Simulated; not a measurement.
Reaction (substitution at a C–Se bond): `[SeH]C1=NCO1` + HCl → `ClC1=NCO1` + H₂Se

Calculated with an electronic-structure code (gas phase, PBE0-D4/def2-TZVP geometries, no zero-point term in ΔE). CCSD(T)/CBS adds triple-zeta CCSD(T) − MP2 to the extrapolated MP2 energy (def2 sets, frozen cores). This one scheme is used for every species. DFT in def2-TZVPP. For Se outer-core shells are correlated without core-valence functions, which leaves a few kJ/mol of doubt a bond. Scalar relativity is left out up to krypton. Each species was taken in one conformer, which may not be the lowest.

`[SeH]C1=NCO1`:

```xyz
8

Se    0.400    0.318    2.403
C     0.158    0.274    0.538
N     0.348    1.157   -0.370
C    -0.117    0.106   -1.267
O    -0.293   -0.815   -0.136
H    -0.055   -1.070    2.544
H     0.635   -0.275   -1.959
H    -1.074    0.305   -1.752
```

HCl:

Z-matrix (Å, degrees):
```
Cl
H 1 1.279
```

`ClC1=NCO1`:

```xyz
7

Cl   -0.085   -2.614    0.117
C     0.052   -0.937    0.053
N     1.051   -0.148    0.150
C     0.030    0.882   -0.039
O    -1.021   -0.142   -0.132
H     0.109    1.435   -0.975
H    -0.136    1.524    0.826
```

H₂Se:

Cartesian coordinates in Å:
```
Se -0.543 -0.316 -0.272
H 0.268 0.846 -0.654
H 0.275 -0.530 0.927
```

```tsv
level	ΔE (eV)
r2SCAN-D4	0.15
PBE0	0.14
```

(1) What does CCSD(T)/CBS give? (Estimate.)

Largest T1 diagnostic among the species: 0.014.

## Answers

(1) Computed: +0.21 eV. The listed levels differ from it by -0.06, -0.07 eV.

In def2-TZVPP, CCSD(T) changes the Hartree–Fock value by +0.06 eV (the triples alone add +0.00 eV) and MP2 changes it by +0.09 eV. The D4 term adds +0.03 eV with B3LYP and +0.02 eV with PBE0; it sums over pairs of atoms, weighted by their polarisabilities, and B3LYP, whose exchange is more repulsive, gets the larger term.

B3LYP here is the variant with VWN-RPA as its local correlation; programs differ in this.

CCSD(T)/CBS has its own doubt, a few kJ/mol and more with outer-core shells, so smaller differences from it don't rank the levels.

Wall-clock times of runs on species here (2 to 8 atoms): PBE0-D4/def2-TZVPP single point (4 runs), 0.2 to 3.1 s each on 2 to 4 threads; r2SCAN-D4/def2-TZVPP single point (4 runs), 0.6 to 5.5 s each on 2 to 4 threads; PBE0-D4/def2-TZVP vibrational analysis (3 runs), 1.5 s to 1.9 min each on 2 threads; PBE0-D4/def2-TZVP relaxation (4 runs), 0.65 to 24 s each on 2 to 4 threads; CCSD(T)/def2-TZVPP single point (4 runs), 0.25 s to 2.2 min each on 2 to 4 threads. They ran on AMD EPYC 7R13 or Arm Neoverse V1 (where recorded). Some hosts were shared with other jobs. The program was a development build.
